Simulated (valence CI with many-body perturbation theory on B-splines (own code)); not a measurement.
## Level structure of Og45+

Computed by valence CI with perturbative core correlation (CI+MBPT): five valence electrons over a frozen Dirac-Fock core [Xe] 4f14, a basis of 7 s, 7 p, 8 d, 6 f, 4 g, 1 h functions for each j, with the one-electron correlation potential Σ1 (screened to all orders), the two-electron term Σ2, the three-electron term Σ3, Breit, model QED; selected single and double excitations, second order for the rest (own B-spline code, finite nucleus).

No measured spectrum was set against this ion. As an estimate, large intervals hold to a few tenths of a per cent, small ones and those within an open d or f shell to about a per cent. The list stops below the first excitations out of the core. Only levels of the ground parity were solved; by the run's estimate the other parity begins above the list, which can be wrong where configurations are misplaced. The start configuration was taken from a lighter ion of the sequence.

Levels 1 to 27 of 27, with energies above the lowest level, (5d3/2^4 5d5/2) J=5/2. "Leading %" is the weight of the configuration and term that name the level; weights of strongly mixed levels are sums over their largest components and can fall short. In the jj column 3d3/2^4 stands for four electrons in 3d with j = 3/2.

```csv
No.,Configuration,Term,J,E (eV),Leading %,Leading jj,g,Second component
1,5d5,2D,5/2,0.00,28,5d3/2^4 5d5/2 (99 %),1.228,22 % 5d5 4P
2,5d5,6S,5/2,49.71,29,5d3/2^3 5d5/2^2 (99 %),1.323,24 % 5d5 4P
3,5d5,4G,7/2,53.71,28,5d3/2^3 5d5/2^2 (100 %),1.177,25 % 5d5 2F
4,5d5,4D,3/2,54.31,37,5d3/2^3 5d5/2^2 (99 %),1.115,25 % 5d5 4P
5,5d5,2H,11/2,54.75,47,5d3/2^3 5d5/2^2 (100 %),1.094,27 % 5d5 4G
6,5d5,2G,9/2,56.39,38,5d3/2^3 5d5/2^2 (99 %),1.131,23 % 5d5 4F
7,5d5,2D,5/2,57.67,41,5d3/2^3 5d5/2^2 (99 %),1.121,22 % 5d5 2F
8,5d5,2F,7/2,59.07,40,5d3/2^3 5d5/2^2 (99 %),1.056,38 % 5d5 2G
9,5d5,2S,1/2,59.29,37,5d3/2^3 5d5/2^2 (98 %),1.695,31 % 5d5 4P
10,5d5,2D,3/2,65.67,67,5d3/2^3 5d5/2^2 (98 %),0.814,16 % 5d5 4F
11,5d5,6S,5/2,102.92,40,5d3/2^2 5d5/2^3 (98 %),1.352,25 % 5d5 4G
12,5d5,4D,7/2,106.25,52,5d3/2^2 5d5/2^3 (100 %),1.213,43 % 5d5 4G
13,5d5,4G,11/2,106.92,51,5d3/2^2 5d5/2^3 (100 %),1.099,48 % 5d5 2I
14,5d5,4G,9/2,107.35,66,5d3/2^2 5d5/2^3 (99 %),1.147,34 % 5d5 2G
15,5d5,4D,1/2,108.59,79,5d3/2^2 5d5/2^3 (99 %),0.410,19 % 5d5 2S
16,5d5,2I,13/2,109.17,100,5d3/2^2 5d5/2^3 (100 %),1.072,
17,5d5,4P,3/2,109.45,54,5d3/2^2 5d5/2^3 (99 %),1.159,36 % 5d5 4F
18,5d5,2F,5/2,109.68,42,5d3/2^2 5d5/2^3 (99 %),1.020,33 % 5d5 4D
19,5d5,2H,9/2,111.99,52,5d3/2^2 5d5/2^3 (100 %),1.107,48 % 5d5 4F
20,5d5,2G,7/2,112.63,61,5d3/2^2 5d5/2^3 (100 %),0.987,36 % 5d5 2F
21,5d5,4F,5/2,113.02,66,5d3/2^2 5d5/2^3 (99 %),1.057,26 % 5d5 2D
22,5d5,2D,3/2,113.03,81,5d3/2^2 5d5/2^3 (98 %),0.872,18 % 5d5 4D
23,5d5,4P,1/2,115.24,51,5d3/2^2 5d5/2^3 (97 %),1.737,45 % 5d5 2P
24,5d5,2G,7/2,115.70,49,5d3/2^2 5d5/2^3 (99 %),1.031,30 % 5d5 2F
25,5d5,2G,9/2,118.66,81,5d3/2^2 5d5/2^3 (99 %),1.105,10 % 5d5 2H
26,5d5,2P,3/2,123.19,74,5d3/2^2 5d5/2^3 (99 %),1.182,23 % 5d5 2D
27,5d5,2D,5/2,125.06,83,5d3/2^2 5d5/2^3 (99 %),1.180,9 % 5d5 2F
```

The ionisation energy to 5d4 3P_0 of the next ion comes out as 1778.9 eV. All 27 levels together are meant to be complete up to 148.16 eV.

Run time: the run behind this took 4.6 min of wall time on one thread of Arm Neoverse V1. The host was shared, so the time is rough.
